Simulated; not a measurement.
Program: an electronic-structure code. Geometries: PBE0-D4/def2-TZVP. ΔE: electronic, gas phase. CCSD(T)/CBS is the MP2 limit (def2-TZVPP, def2-QZVPP) plus CCSD(T) − MP2 in def2-TZVPP, frozen cores. DFT in def2-TZVPP. Each species was taken in one conformer, which may not be the lowest. Close contacts that the SMILES don't draw, and that count in the energies: Al···Cl 2.59 Å in `C=C(Cl)[SiH2][AlH2]`.

`CB(F)[CH2][AlH2]` + `C=C(Cl)[SiH2][SiH3]` → `C=C(Cl)[SiH2][AlH2]` + `CB(F)C[SiH3]`  (redistribution)

`CB(F)[CH2][AlH2]`:

Cartesian coordinates in Å:
```
C -0.723 -0.661 -1.550
B -0.798 0.319 -0.330
F -1.341 1.529 -0.562
C -0.270 0.035 1.086
Al 1.626 0.525 1.220
H -0.073 -1.520 -1.384
H -1.731 -1.044 -1.754
H -0.407 -0.144 -2.461
H -0.268 -1.040 1.303
H -0.796 0.593 1.865
H 2.078 1.727 2.151
H 2.704 -0.318 0.416
```

`C=C(Cl)[SiH2][SiH3]`:

Cartesian coordinates in Å:
```
C -0.572 -0.741 -2.189
C -0.780 -0.663 -0.882
Cl -1.381 -2.048 -0.010
Si -0.442 0.833 0.193
Si 1.189 0.319 1.792
H -0.765 -1.644 -2.757
H -0.198 0.125 -2.724
H 0.017 1.931 -0.701
H -1.705 1.240 0.865
H 2.420 -0.169 1.116
H 0.697 -0.726 2.726
H 1.522 1.543 2.571
```

`C=C(Cl)[SiH2][AlH2]`:

Z-matrix (Å, degrees):
```
Si
Al 1 2.457
C 1 1.900 2 88.2
H 1 1.490 2 126.9 3 -110.7
H 1 1.492 2 116.3 3 107.3
Cl 2 2.589 1 71.9 3 -16.3
H 2 1.588 1 117.6 3 77.1
H 2 1.587 1 120.7 3 -110.8
C 3 1.321 1 135.4 2 -149.6
H 9 1.084 3 123.7 1 173.1
H 9 1.084 3 118.4 1 -6.6
```

`CB(F)C[SiH3]`:

Cartesian coordinates in Å:
```
C -1.517 1.133 -0.548
B -0.044 0.673 -0.790
F 0.383 0.613 -2.057
C 0.963 0.266 0.322
Si 0.807 -1.565 0.734
H -1.543 2.230 -0.581
H -1.912 0.835 0.425
H -2.190 0.786 -1.335
H 0.769 0.799 1.258
H 2.000 0.434 0.017
H -0.571 -1.872 1.205
H 1.091 -2.398 -0.463
H 1.764 -1.933 1.811
```

```json
{"level": "PBE0", "ΔE (kJ/mol)": "-0.8"}
{"level": "MP2/def2-QZVPP", "ΔE (kJ/mol)": "1.3"}
```

Task: What does CCSD(T)/CBS give? (Best estimate.)

Result: Computed: +0.1 kJ/mol. The listed levels differ from it by -0.9, 1.2 kJ/mol.

Largest T1 diagnostic among the species: 0.012.

In def2-TZVPP, CCSD(T) changes the Hartree–Fock value by −11.0 kJ/mol (the triples alone add −2.3 kJ/mol) and MP2 changes it by −9.7 kJ/mol.

CCSD(T)/CBS has its own doubt, a few kJ/mol and more with outer-core shells, so smaller differences from it don't rank the levels.

Wall times of runs on species here (11 to 13 atoms): PBE0-D4/def2-TZVPP single point (4 runs), 1.7 to 3.4 s each; MP2/def2-QZVPP single point (4 runs), 12 to 23 s each; PBE0-D4/def2-TZVP relaxation (4 runs), 22 s to 1.8 min each; CCSD(T)/def2-TZVPP single point (4 runs), 52 s to 2.2 min each; PBE0-D4/def2-TZVP vibrational analysis (2 runs), 99 s to 2.1 min each. They ran on 4 threads of various AMD EPYC, Arm Neoverse and Intel Xeon processors. The hosts were shared, and the program was a development build.
